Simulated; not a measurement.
`F[SiH]([SiH3])O[SiH3]` + PH₃ → `F[SiH]([SiH3])P` + `O[SiH3]` at 298.15 K and 1 bar (ligand exchange at the Si–O bond).

Gas-phase electronic energies from the program, PBE0-D4/def2-TZVP geometries. CCSD(T)/CBS is the MP2 limit (def2-TZVPP, def2-QZVPP) plus CCSD(T) − MP2 in def2-TZVPP, frozen cores. This one scheme is used for every species. One conformer a species, not always the lowest.

```csv
species,CCSD(T)/CBS energy (Eh),H − E (kJ/mol),S (J/(mol·K))
`F[SiH]([SiH3])O[SiH3]`,-1046.55730,202.3,411.5
PH₃,-342.72256,73.1,210.2
`F[SiH]([SiH3])P`,-1022.55000,165.6,364.4
`O[SiH3]`,-366.69042,113.5,257.8
```

H − E and S are ideal-gas, rigid-rotor, harmonic terms from PBE0-D4/def2-TZVP, for one conformer and one mirror image of each species. 1 Eh = 2625.50 kJ/mol, R = 8.31446 J/(mol·K).

Question: By hand: ΔE, ΔH, ΔS and ΔG.

Answer: ΔE = (-1022.55000) + (-366.69042) − (-1046.55730) − (-342.72256) = 0.03944 Eh = 103.5 kJ/mol. Δ(H − E) = 165.6 + 113.5 − 202.3 − 73.1 = 3.7, so ΔH = 107.2 kJ/mol. ΔS = 364.4 + 257.8 − 411.5 − 210.2 = 0.5 J/(mol·K). ΔG = 107.2 − 298.15 × (0.5)/1000 = 107.1 kJ/mol.

Question: By hand: the equilibrium constant, and the temperature at which ΔG would vanish if ΔH and ΔS stayed fixed.

Answer: log₁₀ K = −ΔG/(RT ln 10) = -18.8. ΔG = 0 at ΔH/ΔS = 214400 K, far beyond where these terms or the molecules hold.

The number of gas molecules stays the same, so ΔS is small and ΔH decides. A doubt of 5 kJ/mol in ΔE shifts log₁₀ K by 0.9 here. Other conformers and mirror images would add mixing entropy, several J/(mol·K) or more a flexible species. Modes under 60 cm⁻¹, often nearly free rotors, make the harmonic entropy too high. These are equilibria of isolated gas molecules and say nothing of rates. Largest T1 diagnostic: 0.014 (customary marks: 0.02 for closed shells, 0.045 for open ones).

Wall times of runs on species here (4 to 12 atoms): PBE0-D4/def2-TZVPP single point (4 runs), 0.65 to 4.5 s each; PBE0-D4/def2-TZVP relaxation (4 runs), 2.5 to 78 s each; MP2/def2-QZVPP single point (3 runs), 4.3 to 30 s each; CCSD(T)/def2-TZVPP single point (4 runs), 1 s to 7.1 min each. They ran on 2 to 4 threads of Arm Neoverse V1 or Arm Neoverse V2 (where recorded). Some hosts were shared with other jobs. The program was a development build.
